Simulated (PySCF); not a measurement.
Gas-phase reaction: Ga₂F₆ + 3 H₂O₂ → Ga₂H₆ + 6 FO, at 1400 K and a standard pressure of 1 bar. Level: CCSD(T)/def2-SVP†.

Method: PySCF energies plus ideal-gas RRHO corrections (1 bar). S°(298 K) at PBE0/def2-TZVP differs from the NASA 1993 table for H₂O₂ (-8 J/mol/K); whether the harmonic model or the table's entry is off was not settled. † marks an energy on the PBE0/def2-TZVP geometry and frequencies. CCSD(T) freezes the core. Open shells (unrestricted): FO (multiplicity 2, electronic degeneracy 4); the rest are closed-shell singlets. Spin-orbit splitting is ignored; it lowers the true energy and changes the entropy of FO. Ga: all electrons, no relativistic terms. No R ln 2 is added for the mirror-image form of H₂O₂. Ga₂F₆, Ga₂H₆: computed as isolated molecules; such fragments, hydroxides, amides, oligomers or adducts are transient or little studied in the gas. CCSD(T) isn't extrapolated to the basis-set limit. The harmonic model lacks anharmonicity and excited electronic states, which grow with temperature; levels with a mode under 35 cm⁻¹ are left out. Internal rotation in H₂O₂ is treated as a harmonic vibration of one conformer, which makes the entropy rough. Soft modes under 120 cm⁻¹ make the harmonic entropy rough for Ga₂F₆.

| species | E (Ha) | H(1400 K) − E (kJ/mol) | S°(1400 K) (J/mol/K) |
|---|---|---|---|
| Ga₂F₆ | -4444.01643 | 259.5 | 690.6 |
| H₂O₂ | -151.05768 | 145.6 | 311.4 |
| Ga₂H₆ | -3849.95199 | 282.6 | 495.6 |
| FO | -174.33672 | 53.7 | 268.9 |
E: electronic energy; H − E holds the zero-point and thermal terms. 1 Ha = 2625.5 kJ/mol.

Problem. Work out ΔH°, ΔS°, ΔG° and log10 K from these numbers.

Solution. 1. ΔE = 1×(-3849.95199) + 6×(-174.33672) − 1×(-4444.01643) − 3×(-151.05768) = 1.21716 Ha = 3195.7 kJ.
2. Δ(H − E) = 1×(282.6) + 6×(53.7) − 1×(259.5) − 3×(145.6) = -91.5 kJ, so ΔH° = 3104.2 kJ.
3. ΔS° = 1×(495.6) + 6×(268.9) − 1×(690.6) − 3×(311.4) = 484.2 J/K; the number of gas molecules changes by +3.
4. ΔG° = ΔH° − TΔS° = 3104.2 − 1400×(484.2)/1000 = 2426.3 kJ.
5. log10 K = −ΔG°/(RT ln 10) = -90.53, with RT ln 10 = 26.80 kJ/mol; at standard pressures the reactants are favoured.
6. A shift of 10 kJ in ΔE would move log10 K by 0.37 here.
For scale, ΔH°(298 K) is 3106 kJ at this level, 3085 kJ at ωB97M-V/def2-TZVP†, and runs from 2682 to 3444 kJ over the 18 levels computed.
